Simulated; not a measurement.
Reactions of ClGeH$_{5}$Sn (`[Cl][SnH2][GeH3]`).

Isolated molecules relaxed with PBE0-D4/def2-TZVP; ΔE leaves out vibrations. CBS: MP2 limit from def2 TZ/QZ plus the TZ coupled-cluster correction, frozen cores. This one scheme is used for every species, atoms too. DFT in def2-TZVPP. No spin–orbit coupling; open shells (•) take unrestricted orbitals. Elements past krypton have def2 core potentials. Bonds to Ge, Sn are less sure, by a few kJ/mol each and by 10 to 20 or more in all where they break to atoms, as the def2 sets lack core-valence functions. Scalar relativity is left out up to krypton. Each species was taken in one conformer, which may not be the lowest.

```csv
reaction,CCSD(T)/CBS(def2) (eV)
`[Cl][SnH2][GeH3]` + H• → `[Cl][SnH][GeH3]`• + H₂,-1.39
`[Cl][SnH2][GeH3]` + `[CH3]`• → `[Cl][SnH][GeH3]`• + CH₄,-1.51
`[Cl][SnH2][GeH3]` + `CO[SiH](O)F` → `O[SiH](F)[O][GeH3]` + `[CH3][SnH2][Cl]`,?
`[Cl][SnH2][GeH3]` + `CN[SiH3]` → `[SiH3]N[CH2][GeH3]` + `[Cl][SnH3]`,0.76
`[Cl][SnH2][GeH3]` + CH₃SH → `C[S][SnH2][Cl]` + GeH₄,-0.17
```

(1) Fill in the missing values. (Estimate.)

Largest T1 diagnostic: 0.014, for `[Cl][SnH][GeH3]`•.

Answers

(1) Computed: `[Cl][SnH2][GeH3]` + `CO[SiH](O)F` → `O[SiH](F)[O][GeH3]` + `[CH3][SnH2][Cl]`: -0.85 eV.

Wall-clock times of runs on species here (2 to 13 atoms): PBE0-D4/def2-TZVPP single point (14 runs), 0.05 to 6 s each; PBE0-D4/def2-TZVP vibrational analysis (14 runs), 0.15 s to 5.9 min each. They ran on 2 to 4 threads of various Arm Neoverse and Intel Xeon processors (where recorded). Some hosts were shared, and the program was a development build.
